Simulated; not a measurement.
`CO[SiH](C)C` + `[CH3][In]([OH])[F]` → `C[O][In]([CH3])[F]` + `CO[SiH2]C`  (substitution at a C–Si bond)

Computed with an electronic-structure code on PBE0-D4/def2-TZVP structures; ΔE is electronic, products minus reactants. CCSD(T)/CBS adds triple-zeta CCSD(T) − MP2 to the extrapolated MP2 energy (def2 sets, frozen cores). DFT in def2-TZVPP. B3LYP here is the variant with VWN-RPA as its local correlation; programs differ in this. Elements past krypton have def2 core potentials. For In outer-core shells are correlated without core-valence functions, which leaves a few kJ/mol of doubt a bond. Each species was taken in one conformer, which may not be the lowest.

```tsv
level	ΔE (kcal/mol)	difference from CCSD(T)/CBS
r2SCANh-D4	25.2	0.1
CAM-B3LYP-D4	23.3	-1.8
ωB97M-V	25.1	0.0
PBE0	24.5	-0.6
B3LYP	22.7	-2.4
r2SCAN0	25.2	0.1
CCSD(T)/def2-SVP	19.5	-5.6
CCSD(T)/def2-TZVPP	24.4	-0.7
MP2/def2-QZVPP	26.5	1.4
HF/CBS(def2)	21.1	-4.0
CCSD(T)/CBS	25.1	0
```

Largest T1 diagnostic among the species: 0.016.

Leaving LDA and LC-ωPBE aside and taking each functional with its dispersion term where it has one, the values, not all of them listed here, spread over 2.6 kcal/mol, from BLYP-D4 to r2SCAN0-D4. In def2-TZVPP, CCSD(T) changes the Hartree–Fock value by +3.2 kcal/mol (the triples alone add +0.2 kcal/mol) and MP2 changes it by +4.9 kcal/mol.

CCSD(T)/CBS has its own doubt, a few kJ/mol and more with outer-core shells, so smaller differences from it don't rank the levels.

Wall times of runs on species here (8 to 15 atoms): BLYP-D4/def2-TZVPP single point (4 runs), 1.7 to 2.4 s each; B3LYP-D4/def2-TZVPP single point (4 runs), 3.7 to 7 s each; wB97M-V/def2-TZVPP single point (4 runs), 9 to 13 s each; CCSD(T)/def2-TZVPP single point (4 runs), 1.7 to 10 min each. They ran on 2 to 4 threads of Arm Neoverse V2 (where recorded). Some hosts were shared, and the program was a development build.
